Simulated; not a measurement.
# Nudged elastic band run: H8O2Sn

input.yaml

```yaml
crystal:
  periodic: [false, false, false]
  atoms:
    - { symbol: Sn, position_ang: [-0.460312, 1.222703, -1.174259] }
    - { symbol: H, position_ang: [0.17947, 1.303261, 0.423478] }
    - { symbol: H, position_ang: [0.717657, 0.710603, -2.296365] }
    - { symbol: H, position_ang: [-1.916917, 0.343183, -1.215841] }
    - { symbol: H, position_ang: [-0.83303, 2.867495, -1.560188] }
    - { symbol: H, position_ang: [0.342067, -1.47537, 0.481005] }
    - { symbol: O, position_ang: [0.195501, -1.541334, -0.486446] }
    - { symbol: H, position_ang: [0.643057, 0.051758, 1.930443] }
    - { symbol: O, position_ang: [0.486485, -0.866888, 2.199683] }
    - { symbol: H, position_ang: [1.067864, -1.769493, -0.833256] }
    - { symbol: H, position_ang: [-0.421744, -0.846017, 2.531846] }
basis:
  gaussian: { orbitals: def2-SVP }
hamiltonian:
  xc: r2scan
neb:
  order_check: false
  images: 7
  f_tol: 0.05
  max_iterations: 60
  spring: { min: 2.0, max: 10.0 }
  final_atoms:
    - { symbol: Sn, position_ang: [-0.55692497, 0.34119886, -1.72021387] }
    - { symbol: H, position_ang: [1.02126632, 0.75136101, 3.98310385] }
    - { symbol: H, position_ang: [-0.45736631, 0.12887357, -3.43383028] }
    - { symbol: H, position_ang: [-2.1521876, 0.03271868, -1.20104553] }
    - { symbol: H, position_ang: [0.10368601, 1.8531461, -1.28887665] }
    - { symbol: H, position_ang: [0.42559978, -0.5939469, 0.61236778] }
    - { symbol: O, position_ang: [0.60403503, -1.18034463, -1.05167542] }
    - { symbol: H, position_ang: [0.78769501, 0.63888604, 3.26763104] }
    - { symbol: O, position_ang: [-0.15263998, 0.05012837, 1.07891426] }
    - { symbol: H, position_ang: [1.20780541, -1.51336628, -1.72855166] }
    - { symbol: H, position_ang: [-0.83087069, -0.5087538, 1.48227649] }
  initial_path:
    images:
      - { positions_ang: [[-0.460312, 1.222703, -1.174259], [0.17947, 1.303261, 0.423478], [0.717657, 0.710603, -2.296365], [-1.916917, 0.343183, -1.215841], [-0.83303, 2.867495, -1.560188], [0.342067, -1.47537, 0.481005], [0.195501, -1.541334, -0.486446], [0.643057, 0.051758, 1.930443], [0.486485, -0.866888, 2.199683], [1.067864, -1.769493, -0.833256], [-0.421744, -0.846017, 2.531846]] }
      - { positions_ang: [[-0.46289873, 1.13622998, -1.1927104], [0.05397456, 1.24701654, 0.56309615], [0.48298464, 0.59524163, -2.4295382], [-1.97502254, 0.43319882, -1.15417529], [-0.51007548, 2.73354115, -1.48364029], [0.39945631, -1.38403698, 0.55186842], [0.27851728, -1.44874895, -0.49196151], [0.48296605, 0.12539978, 1.83558155], [0.48065027, -0.84176224, 2.14655235], [1.15890023, -1.6475908, -0.82227066], [-0.38935459, -0.94858792, 2.47729789]] }
      - { positions_ang: [[-0.46548545, 1.04975695, -1.2111618], [-0.07152087, 1.19077209, 0.7027143], [0.24831229, 0.47988026, -2.56271141], [-2.03312808, 0.52321464, -1.09250958], [-0.18712096, 2.59958731, -1.40709258], [0.45684562, -1.29270396, 0.62273184], [0.36153355, -1.3561639, -0.49747703], [0.3228751, 0.19904155, 1.74072011], [0.47481553, -0.81663648, 2.0934217], [1.24993646, -1.5256886, -0.81128533], [-0.35696518, -1.05115885, 2.42274977]] }
      - { positions_ang: [[-0.46807218, 0.96328393, -1.22961319], [-0.19701631, 1.13452763, 0.84233245], [0.01363993, 0.36451889, -2.69588461], [-2.09123362, 0.61323046, -1.03084387], [0.13583356, 2.46563346, -1.33054487], [0.51423492, -1.20137095, 0.69359526], [0.44454983, -1.26357885, -0.50299254], [0.16278415, 0.27268333, 1.64585866], [0.4689808, -0.79151072, 2.04029104], [1.34097269, -1.4037864, -0.80029999], [-0.32457577, -1.15372977, 2.36820166]] }
      - { positions_ang: [[-0.47065891, 0.8768109, -1.24806459], [-0.32251175, 1.07828317, 0.98195061], [-0.22103243, 0.24915752, -2.82905782], [-2.14933916, 0.70324628, -0.96917816], [0.45878808, 2.33167961, -1.25399716], [0.57162423, -1.11003793, 0.76445868], [0.5275661, -1.1709938, -0.50850806], [0.00269319, 0.3463251, 1.55099721], [0.46314606, -0.76638497, 1.98716039], [1.43200892, -1.2818842, -0.78931465], [-0.29218635, -1.25630069, 2.31365355]] }
      - { positions_ang: [[-0.49222542, 0.74290789, -1.36610191], [0.01343277, 0.99655263, 1.73223892], [-0.2801159, 0.21908653, -2.98025093], [-2.15005127, 0.53561438, -1.027145], [0.37001256, 2.21204623, -1.26271703], [0.53511812, -0.98101517, 0.72643596], [0.54668333, -1.17333151, -0.6442999], [0.19894365, 0.41946534, 1.98015567], [0.30919955, -0.56225663, 1.76009886], [1.37595804, -1.33975472, -1.02412391], [-0.42685744, -1.06941397, 2.10580929]] }
      - { positions_ang: [[-0.51379194, 0.60900488, -1.48413923], [0.34937729, 0.91482209, 2.48252723], [-0.33919937, 0.18901554, -3.13144405], [-2.15076338, 0.36798248, -1.08511185], [0.28123704, 2.09241285, -1.27143691], [0.49861201, -0.85199242, 0.68841323], [0.56580057, -1.17566922, -0.78009174], [0.3951941, 0.49260557, 2.40931412], [0.15525304, -0.3581283, 1.53303733], [1.31990716, -1.39762524, -1.25893316], [-0.56152852, -0.88252725, 1.89796502]] }
      - { positions_ang: [[-0.53535846, 0.47510187, -1.60217655], [0.6853218, 0.83309155, 3.23281554], [-0.39828284, 0.15894455, -3.28263717], [-2.15147549, 0.20035058, -1.14307869], [0.19246153, 1.97277948, -1.28015678], [0.4621059, -0.72296966, 0.6503905], [0.5849178, -1.17800693, -0.91588358], [0.59144456, 0.5657458, 2.83847258], [0.00130653, -0.15399997, 1.3059758], [1.26385629, -1.45549576, -1.49374241], [-0.69619961, -0.69564053, 1.69012076]] }
      - { positions_ang: [[-0.55692497, 0.34119886, -1.72021387], [1.02126632, 0.75136101, 3.98310385], [-0.45736631, 0.12887357, -3.43383028], [-2.1521876, 0.03271868, -1.20104553], [0.10368601, 1.8531461, -1.28887665], [0.42559978, -0.5939469, 0.61236778], [0.60403503, -1.18034463, -1.05167542], [0.78769501, 0.63888604, 3.26763104], [-0.15263998, 0.05012837, 1.07891426], [1.20780541, -1.51336628, -1.72855166], [-0.83087069, -0.5087538, 1.48227649]] }
```

Run as:

```bash
$ dft run input.yaml --threads 2 --pin off --max-ram 3072MiB --backend cpu --events-out ev --progress --plain --runs-dir out
```

Output, in part (warnings, iteration lines, the closing report on the highest movable image, with atoms numbered from 0):

```
NEB end point (image 0): max|allowed force component| = 2.386e-2 eV/Å (the criterion of neb.relax_end_points is 1.000e-2)
NEB end point (image 8): max|allowed force component| = 1.297e-2 eV/Å (the criterion of neb.relax_end_points is 1.000e-2)
NEB iter   1: max|band force component| = 4.413e1 eV/Å  barrier→ = 8.2560 eV  barrier← = 8.1080 eV  Δτ_max = 0.2000 Å  (238 SCF iters)
NEB iter   2: max|band force component| = 7.358e0 eV/Å  barrier→ = 2.9141 eV  barrier← = 2.7661 eV  Δτ_max = 0.2000 Å  (231 SCF iters)
NEB iter   3: max|band force component| = 3.899e0 eV/Å  barrier→ = 1.7617 eV  barrier← = 1.6136 eV  Δτ_max = 0.2000 Å  (203 SCF iters)
NEB iter   4: max|band force component| = 2.449e0 eV/Å  barrier→ = 1.6552 eV  barrier← = 1.5072 eV  Δτ_max = 0.1973 Å  (202 SCF iters)
NEB iter   5: max|band force component| = 1.937e0 eV/Å  barrier→ = 1.5116 eV  barrier← = 1.3635 eV  Δτ_max = 0.1996 Å  (195 SCF iters)
NEB iter   6: max|band force component| = 1.891e0 eV/Å  barrier→ = 1.3932 eV  barrier← = 1.2452 eV  Δτ_max = 0.2000 Å  (194 SCF iters)
NEB iter   7: max|band force component| = 1.086e1 eV/Å  barrier→ = 1.3463 eV  barrier← = 1.1983 eV  Δτ_max = 0.1027 Å  (206 SCF iters)
NEB iter   8: max|band force component| = 1.069e0 eV/Å  barrier→ = 1.2776 eV  barrier← = 1.1296 eV  Δτ_max = 0.2000 Å  (201 SCF iters)
NEB iter   9: max|band force component| = 4.305e0 eV/Å  barrier→ = 1.2156 eV  barrier← = 1.0676 eV  Δτ_max = 0.1003 Å  (195 SCF iters)
NEB iter  10: max|band force component| = 3.300e-1 eV/Å  barrier→ = 1.2074 eV  barrier← = 1.0594 eV  CI = image 3  Δτ_max = 0.2000 Å  (193 SCF iters)
NEB iter  11: max|band force component| = 3.214e-1 eV/Å  barrier→ = 1.2022 eV  barrier← = 1.0542 eV  CI = image 3  Δτ_max = 0.1844 Å  (193 SCF iters)
NEB iter  12: max|band force component| = 3.105e-1 eV/Å  barrier→ = 1.1980 eV  barrier← = 1.0500 eV  CI = image 3  Δτ_max = 0.0908 Å  (189 SCF iters)
NEB iter  13: max|band force component| = 4.828e-1 eV/Å  barrier→ = 1.1956 eV  barrier← = 1.0476 eV  CI = image 3  Δτ_max = 0.0458 Å  (191 SCF iters)
NEB iter  14: max|band force component| = 6.700e-2 eV/Å  barrier→ = 1.1939 eV  barrier← = 1.0458 eV  CI = image 3  Δτ_max = 0.0911 Å  (189 SCF iters)
NEB iter  15: max|band force component| = 1.886e-1 eV/Å  barrier→ = 1.1928 eV  barrier← = 1.0447 eV  CI = image 3  Δτ_max = 0.0455 Å  (192 SCF iters)
NEB iter  16: max|band force component| = 6.550e-2 eV/Å  barrier→ = 1.1916 eV  barrier← = 1.0436 eV  CI = image 3  Δτ_max = 0.0923 Å  (192 SCF iters)
NEB iter  17: max|band force component| = 1.647e-1 eV/Å  barrier→ = 1.1908 eV  barrier← = 1.0428 eV  CI = image 3  Δτ_max = 0.0455 Å  (192 SCF iters)
NEB iter  18: max|band force component| = 4.728e-2 eV/Å  barrier→ = 1.1905 eV  barrier← = 1.0425 eV  CI = image 3  Δτ_max = 0.0165 Å  (194 SCF iters)
NEB iter  19: max|band force component| = 5.115e-2 eV/Å  barrier→ = 1.1903 eV  barrier← = 1.0423 eV  CI = image 3  Δτ_max = 0.0799 Å  (29 SCF iters)
NEB iter  20: max|band force component| = 3.419e-2 eV/Å  barrier→ = 1.1902 eV  barrier← = 1.0422 eV  CI = image 3  Δτ_max = 0.0000 Å  (374 SCF iters)
Total energy: -10050.41139236 eV, -369.3458062556 hartree
Atom 0 at    -0.426384     0.804613    -1.136444 Å, force     0.010663    -0.006660     0.007287 eV/Å
Atom 1 at    -0.574380     0.903664     0.867181 Å, force    -0.003044    -0.004648     0.003716 eV/Å
Atom 2 at     0.065196     0.188595    -2.699003 Å, force    -0.001088    -0.000073    -0.005747 eV/Å
Atom 3 at    -2.142764     0.843505    -1.188610 Å, force    -0.001808     0.000613     0.000266 eV/Å
Atom 4 at     0.398237     2.314038    -1.023432 Å, force     0.000611     0.000167    -0.002177 eV/Å
Atom 5 at     0.682667    -1.002311     0.847253 Å, force    -0.005204    -0.006382    -0.028606 eV/Å
Atom 6 at     0.428045    -1.028256    -0.399102 Å, force    -0.003790     0.009934     0.006417 eV/Å
Atom 7 at    -0.039139     0.269603     1.486357 Å, force    -0.007199     0.008074    -0.008374 eV/Å
Atom 8 at     0.621592    -0.639362     1.926501 Å, force     0.008189     0.001141     0.026059 eV/Å
Atom 9 at     1.018978    -1.445354    -1.040969 Å, force     0.001131    -0.000631     0.001599 eV/Å
Atom 10 at    -0.031951    -1.208834     2.360368 Å, force     0.001539    -0.001534    -0.000440 eV/Å
Dipole moment:     0.029611    -0.385312     0.152224 e Å
```

The run converged. The band force fell under the threshold earlier too, but the program's further tests of the path sent the band on. Another band between the same ends (7 images) ends at a top of the same energy, where a vibrational analysis finds 1 clearly imaginary mode. The orbitals stay closed-shell, which can raise the energy where a bond breaks towards radicals; this wasn't checked here.

Final band (atoms are numbered from 1 in the order of the input):

| image | path coordinate (Å) | energy (eV) | Sn1–H2 (Å) | H6–O7 (Å) | H8–O9 (Å) |
| --- | --- | --- | --- | --- | --- |
| 0 | 0.00 | 0.00 | 1.72 | 0.98 | 0.97 |
| 1 | 1.81 | 0.27 | 1.72 | 0.98 | 0.98 |
| 2 | 2.67 | 0.69 | 1.81 | 1.02 | 1.01 |
| 3 | 3.20 | 1.19 | 2.01 | 1.27 | 1.21 |
| 4 | 3.74 | 0.68 | 2.34 | 1.56 | 1.69 |
| 5 | 4.63 | 0.31 | 3.02 | 1.78 | 2.19 |
| 6 | 6.31 | 0.25 | 3.69 | 1.78 | 2.30 |
| 7 | 8.26 | 0.17 | 4.75 | 1.77 | 2.41 |
| 8 | 10.79 | 0.15 | 5.93 | 1.77 | 2.45 |

Time of the run: 6.2 min on 2 threads of Arm Neoverse V1, with other jobs on the host, peak memory 0.15 GiB.
